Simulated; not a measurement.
Born–Oppenheimer molecular dynamics of ClFGeH$_{4}$ (7 atoms, charge 0, multiplicity 1). It starts at the highest image of a converged band. Of that band: A vibrational analysis at the climbing image gives 2 clearly imaginary modes (268i, 72i cm⁻¹): a point of higher order, so a lower path passes nearby.

Theory: RKS PBE-D4/def2-SVP.

```yaml
ensemble: NVE (velocity Verlet)
time_step: 0.5 fs
steps_asked: 200
starting_velocities_drawn_for: 100 K
seed: 9204
```

Frames 5 fs apart, positions in Å, forces in eV/Å.

Velocities at 15 fs (Å/ps):

```
Ge -0.40 -0.30 0.39
F 1.98 1.04 -0.29
H 4.59 -2.12 0.47
H 8.54 5.29 5.15
H -3.30 13.09 0.40
Cl -0.65 -0.23 -0.75
H 4.05 -5.73 -2.51
```

```xyz
7
Properties=species:S:1:pos:R:3:forces:R:3 time_fs=15 energy_less_start_eV=0.036 T=45
Ge -0.196 -0.002 -0.141 -0.20 -0.08 -0.28
F 0.042 0.010 1.956 -0.52 0.07 -0.05
H 1.351 -0.086 -0.053 0.12 0.02 0.06
H -0.621 1.385 -0.662 0.12 0.00 -0.10
H -0.662 -1.277 -0.900 0.01 0.13 0.07
Cl -2.469 -0.003 1.030 0.47 -0.02 0.30
H -1.023 0.065 1.985 0.01 -0.12 0.01
7
Properties=species:S:1:pos:R:3:forces:R:3 time_fs=20 energy_less_start_eV=0.042 T=36
Ge -0.198 -0.003 -0.140 0.34 0.53 -0.08
F 0.048 0.015 1.954 -0.46 -0.03 -0.01
H 1.371 -0.097 -0.045 -0.23 -0.04 0.02
H -0.565 1.408 -0.647 0.06 -0.05 -0.07
H -0.686 -1.222 -0.905 -0.13 -0.36 -0.21
Cl -2.471 -0.004 1.027 0.52 -0.05 0.27
H -1.008 0.026 1.977 -0.11 -0.01 0.09
7
Properties=species:S:1:pos:R:3:forces:R:3 time_fs=25 energy_less_start_eV=0.037 T=43
Ge -0.199 -0.003 -0.139 -0.07 0.04 -0.42
F 0.049 0.020 1.953 -0.60 -0.10 0.06
H 1.351 -0.116 -0.032 0.02 -0.13 0.02
H -0.496 1.422 -0.648 -0.06 -0.01 -0.06
H -0.731 -1.228 -0.945 0.13 0.17 0.11
Cl -2.469 -0.006 1.026 0.55 -0.06 0.26
H -1.012 -0.015 1.988 0.03 0.10 0.03
7
Properties=species:S:1:pos:R:3:forces:R:3 time_fs=30 energy_less_start_eV=0.032 T=50
Ge -0.200 -0.003 -0.139 -0.25 0.02 -0.50
F 0.043 0.024 1.952 -0.52 -0.12 0.20
H 1.334 -0.166 -0.014 0.17 -0.15 0.02
H -0.440 1.431 -0.663 -0.10 -0.04 -0.01
H -0.753 -1.206 -0.967 0.13 0.18 0.11
Cl -2.463 -0.008 1.027 0.52 -0.05 0.21
H -1.012 -0.033 2.006 0.05 0.15 -0.03
7
Properties=species:S:1:pos:R:3:forces:R:3 time_fs=35 energy_less_start_eV=0.021 T=67
Ge -0.202 -0.002 -0.140 0.28 0.31 -0.19
F 0.030 0.027 1.953 -0.13 -0.05 0.32
H 1.345 -0.247 0.008 -0.21 0.00 -0.01
H -0.406 1.431 -0.680 -0.06 -0.03 0.05
H -0.749 -1.153 -0.972 -0.14 -0.33 -0.26
Cl -2.454 -0.010 1.030 0.41 -0.02 0.09
H -1.005 -0.017 2.019 -0.16 0.11 -0.01
7
Properties=species:S:1:pos:R:3:forces:R:3 time_fs=40 energy_less_start_eV=0.003 T=96
Ge -0.203 -0.001 -0.143 -0.05 -0.36 -0.39
F 0.015 0.028 1.959 -0.12 0.05 0.37
H 1.317 -0.330 0.029 -0.10 0.08 -0.01
H -0.385 1.428 -0.685 -0.02 0.07 0.06
H -0.768 -1.154 -1.022 0.02 0.11 0.03
Cl -2.442 -0.013 1.032 0.26 0.03 0.01
H -1.028 0.024 2.029 0.01 0.02 -0.06
7
Properties=species:S:1:pos:R:3:forces:R:3 time_fs=45 energy_less_start_eV=0.004 T=94
Ge -0.204 0.000 -0.146 -0.52 -0.52 -0.52
F -0.002 0.031 1.969 -0.04 0.16 0.38
H 1.273 -0.396 0.047 0.25 0.05 0.02
H -0.370 1.439 -0.675 0.03 0.02 0.09
H -0.786 -1.136 -1.069 0.08 0.31 0.16
Cl -2.428 -0.015 1.035 0.06 0.06 -0.10
H -1.049 0.070 2.027 0.14 -0.07 -0.03
7
Properties=species:S:1:pos:R:3:forces:R:3 time_fs=50 energy_less_start_eV=-0.004 T=106
Ge -0.207 -0.001 -0.152 -0.09 -0.08 -0.08
F -0.018 0.035 1.984 0.46 0.19 0.41
H 1.272 -0.447 0.068 -0.06 0.14 -0.02
H -0.347 1.455 -0.644 0.08 -0.01 0.10
H -0.792 -1.061 -1.091 -0.16 -0.18 -0.25
Cl -2.414 -0.017 1.037 -0.14 0.04 -0.28
H -1.045 0.101 2.022 -0.09 -0.09 0.12
7
Properties=species:S:1:pos:R:3:forces:R:3 time_fs=55 energy_less_start_eV=-0.024 T=137
Ge -0.211 -0.003 -0.158 -0.21 -0.22 -0.07
F -0.029 0.042 2.004 0.52 0.19 0.45
H 1.263 -0.469 0.085 -0.16 0.06 -0.04
H -0.307 1.471 -0.590 0.06 0.06 0.04
H -0.826 -1.012 -1.160 0.00 0.00 -0.08
Cl -2.401 -0.019 1.038 -0.26 0.00 -0.40
H -1.054 0.109 2.041 0.05 -0.09 0.10
7
Properties=species:S:1:pos:R:3:forces:R:3 time_fs=60 energy_less_start_eV=-0.044 T=169
Ge -0.215 -0.005 -0.164 -0.88 -0.09 -0.35
F -0.034 0.051 2.030 0.54 0.16 0.55
H 1.225 -0.480 0.094 0.17 -0.18 0.04
H -0.252 1.496 -0.525 0.02 -0.04 0.00
H -0.858 -0.961 -1.245 0.22 0.28 0.22
Cl -2.390 -0.021 1.035 -0.24 -0.07 -0.49
H -1.050 0.097 2.084 0.17 -0.05 0.02
7
Properties=species:S:1:pos:R:3:forces:R:3 time_fs=65 energy_less_start_eV=-0.094 T=245
Ge -0.222 -0.008 -0.171 -0.56 0.37 0.10
F -0.031 0.062 2.063 0.93 0.10 0.66
H 1.212 -0.528 0.111 -0.09 -0.17 0.04
H -0.194 1.513 -0.458 0.00 -0.09 -0.02
H -0.848 -0.859 -1.293 -0.02 -0.08 -0.18
Cl -2.380 -0.023 1.030 -0.10 -0.15 -0.60
H -1.020 0.073 2.133 -0.16 0.02 0.01
7
Properties=species:S:1:pos:R:3:forces:R:3 time_fs=70 energy_less_start_eV=-0.165 T=356
Ge -0.230 -0.009 -0.177 -0.42 0.20 0.23
F -0.018 0.074 2.104 0.47 0.09 0.70
H 1.178 -0.616 0.136 -0.35 -0.10 0.00
H -0.133 1.512 -0.396 0.02 0.04 -0.04
H -0.839 -0.767 -1.374 -0.06 -0.08 -0.17
Cl -2.371 -0.026 1.020 0.12 -0.21 -0.65
H -1.007 0.053 2.181 0.22 0.06 -0.08
```

Of the whole run (100 fs, mean temperature of the second half 635 K): The conserved energy stayed within 0.016 meV per atom of its start (net change 0.0073 meV per atom), so the integration is sound. The kinetic energy rose, since the run started high on the potential surface and went downhill. It ends in pieces (ClGeH3 + FH), so much of that is their flight and rotation, not heat. A run of 0.1 ps of so small a system gives no equilibrium averages. The orbitals stay closed-shell, which can raise the energy where a bond breaks towards radicals; this wasn't checked here.

Run time: 3.8 min on 2 threads of Arm Neoverse V1, with other jobs on the host, peak memory 0.12 GiB.
